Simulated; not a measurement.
Reactions of `F[SiH2]O[SiH2]Cl`.

Computed with an electronic-structure code on PBE0-D4/def2-TZVP structures; ΔE is electronic, products minus reactants. CBS: MP2 limit from def2 TZ/QZ plus the TZ coupled-cluster correction, frozen cores. This one scheme is used for every species, atoms too. Functionals use def2-TZVPP. Open shells (•) are unrestricted, without spin–orbit coupling. Spin–orbit coupling would lower the free atoms: a little for Cl, F, O, Si. Each species was taken in one conformer, which may not be the lowest.

| reaction | ωB97X-V (eV) |
| --- | --- |
| `F[SiH2]O[SiH2]Cl` → Cl• + F• + 4 H• + O• + 2 Si• | 33.95 |
| `F[SiH2]O[SiH2]Cl` + `O[SiH2][AlH2]` → `O[SiH2]O[SiH2]F` + `[AlH2][SiH2]Cl` | -0.18 |
| `F[SiH2]O[SiH2]Cl` + `CB(C)C` → `CB(C)[SiH2]F` + `CO[SiH2]Cl` | 2.50 |
| `F[SiH2]O[SiH2]Cl` + H–F → `F[SiH2]O[SiH2]F` + HCl | -0.48 |
| `F[SiH2]O[SiH2]Cl` + `CCCOC` → `COC[SiH2]F` + `CCO[SiH2]Cl` | 1.99 |
| `F[SiH2]O[SiH2]Cl` + H₂O → `O[SiH2]O[SiH2]F` + HCl | -0.02 |
| `F[SiH2]O[SiH2]Cl` + `OC[SiH2][SiH2]O` → `O[SiH2][SiH2][SiH2]Cl` + `OCO[SiH2]F` | 1.39 |
| `F[SiH2]O[SiH2]Cl` + BH₃ → `B[SiH2]O[SiH2]F` + HCl | 1.31 |
| `F[SiH2]O[SiH2]Cl` → `O[SiH2]F` + `[SiH]Cl` | 3.35 |
| `F[SiH2]O[SiH2]Cl` + `BCBN` → `NBC[SiH2]Cl` + `BO[SiH2]F` | -0.17 |

**Question.** Give the CCSD(T)/CBS values in the same order. (Best estimate.)

**Answer.** The calculation gave: 33.99, -0.20, 2.63, -0.45, 2.09, 0.00, 1.49, 1.33, 3.26, -0.16 eV.

Largest T1 diagnostic: 0.013, for `[SiH]Cl`.

Wall times of runs on species here (2 to 15 atoms): PBE0-D4/def2-TZVPP single point (24 runs), 0.15 to 6 s each; wB97X-V/def2-TZVPP single point (24 runs), 0.4 to 15 s each; CCSD(T)/def2-TZVPP single point (24 runs), 0.25 s to 14 min each; PBE0-D4/def2-TZVP vibrational analysis (19 runs), 0.8 s to 5.1 min each. They ran on 2 to 4 threads of various Arm Neoverse and Intel Xeon processors (where recorded). Some hosts were shared, so the times are rough. The program was a development build.
